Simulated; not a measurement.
`CCc1cccc(C)c1`, relaxed with RKS PBE0-D4/def2-TZVP from a PBE-D4/def2-SVP geometry. The force threshold is 0.005 eV/Å; the program also tests the step.

Charge 0, multiplicity 1.

Start:

```xyz
21

C     0.528    2.163   -1.985
C     1.326    0.937   -1.513
C     0.737    0.301   -0.273
C     1.121    0.730    1.013
C     0.529    0.171    2.155
C    -0.452   -0.823    2.029
C    -0.863   -1.268    0.757
C    -1.941   -2.313    0.610
C    -0.255   -0.694   -0.377
H     0.493    2.942   -1.197
H     0.978    2.614   -2.893
H    -0.520    1.888   -2.222
H     2.377    1.236   -1.311
H     1.367    0.186   -2.330
H     1.901    1.502    1.117
H     0.849    0.502    3.156
H    -0.904   -1.266    2.931
H    -2.947   -1.843    0.545
H    -1.805   -2.916   -0.310
H    -1.963   -3.005    1.476
H    -0.555   -1.044   -1.380
```

```json
{"step": "1", "energy (eV)": "-9521.2665", "largest force (eV/Å)": "0.498", "largest move (Å)": "0.000"}
{"step": "2", "energy (eV)": "-9521.3701", "largest force (eV/Å)": "0.138", "largest move (Å)": "0.036"}
{"step": "3", "energy (eV)": "-9521.3777", "largest force (eV/Å)": "0.062", "largest move (Å)": "0.013"}
{"step": "4", "energy (eV)": "-9521.3782", "largest force (eV/Å)": "0.016", "largest move (Å)": "0.007"}
{"step": "5", "energy (eV)": "-9521.3782", "largest force (eV/Å)": "0.001", "largest move (Å)": "0.002"}
```

End:

```xyz
21

C     0.523    2.143   -1.965
C     1.314    0.925   -1.498
C     0.722    0.300   -0.267
C     1.106    0.721    1.002
C     0.525    0.167    2.130
C    -0.448   -0.813    2.006
C    -0.853   -1.251    0.749
C    -1.922   -2.291    0.604
C    -0.254   -0.685   -0.371
H     0.493    2.909   -1.187
H     0.969    2.584   -2.860
H    -0.509    1.870   -2.198
H     2.348    1.218   -1.295
H     1.349    0.183   -2.301
H     1.873    1.482    1.104
H     0.838    0.494    3.116
H    -0.894   -1.249    2.894
H    -2.911   -1.827    0.541
H    -1.781   -2.882   -0.303
H    -1.934   -2.971    1.457
H    -0.553   -1.027   -1.359
```

It took 9.5 s on 2 threads of an AMD EPYC 7R13 on a shared host and a share of an NVIDIA H100 80 GB, with 1 GiB of host memory at the peak.
